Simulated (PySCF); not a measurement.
Computed vibrations of Pm(CH3)3

Pm(CH3)3 (singlet in the valence; each metal's 4f electrons, 4 of them, lie in its core potential, out of spins and levels). PySCF 2.14.0, RKS BP86, Pm lcecp-1-SVP with ECP50, C def2-SVP, H def2-SVP; non-relativistic Hamiltonian with scalar-relativistic core potentials where named; density fitting; no spin-orbit coupling. Central differences of gradients.

```xyz
13

Pm    0.0000    0.0000    0.0000
C     2.4596   -0.0245    0.0000
H     2.8822    0.5165   -0.8848
H     2.8822    0.5165    0.8848
H     2.9403   -1.0328    0.0000
C    -1.2086    2.1424    0.0000
H    -1.8884    2.2379   -0.8848
H    -1.8884    2.2379    0.8848
H    -0.5757    3.0627    0.0000
C    -1.2510   -2.1179    0.0000
H    -0.9938   -2.7543   -0.8848
H    -0.9938   -2.7543    0.8848
H    -2.3645   -2.0300    0.0000
```

Run from Python with OMP_NUM_THREADS=2. Where DIIS fails, smearing, a level shift and second-order steps follow.
It took 110 s on 2 threads of Arm Neoverse V1, with other jobs on the host.

Problem. What are the harmonic wavenumbers and infrared intensities?

Solution. Modes are labelled in C3h; negative numbers are unstable modes, those under 60 cm⁻¹ near the noise; a finer grid moves soft modes by up to 10 cm⁻¹.
```
cm⁻¹  km/mol  symmetry
-108       –       a''
 -44       –       e''
 -44       –       e''
 -35       –       a''
  97     0.4        e'
  97     0.4        e'
 283   104.7       a''
 297     0.0       e''
 297     0.0       e''
 320     0.0        a'
 372    66.1        e'
 372    66.1        e'
 404     0.0        a'
 478    75.9        e'
 478    75.9        e'
1100     5.2        e'
1100     5.2        e'
1105     0.0        a'
1360     3.1        e'
1360     3.1        e'
1360     0.0        a'
1363     1.9       a''
1366     0.0       e''
1366     0.0       e''
2881    19.5        e'
2881    19.5        e'
2883     0.0        a'
2953     0.0       e''
2953     0.0       e''
2954   104.6       a''
2979     0.0        a'
2980    36.6        e'
2980    36.6        e'
```

Problem. Is this a minimum?

Solution. No: 4 unstable; the lowest moves the atoms so:
```
Pm   0.00  0.00  0.06
C    0.00  0.00 -0.18
H    0.03  0.24 -0.01
H   -0.03 -0.24 -0.01
H    0.00  0.00 -0.42
C    0.00  0.00 -0.18
H   -0.23 -0.09 -0.01
H    0.23  0.09 -0.01
H    0.00  0.00 -0.42
C    0.00  0.00 -0.18
H    0.19 -0.15 -0.01
H   -0.19  0.15 -0.01
H    0.00  0.00 -0.42
```

An lcecp potential fixes the number of 4f electrons, so in runs with it no electron can move into or out of that shell.
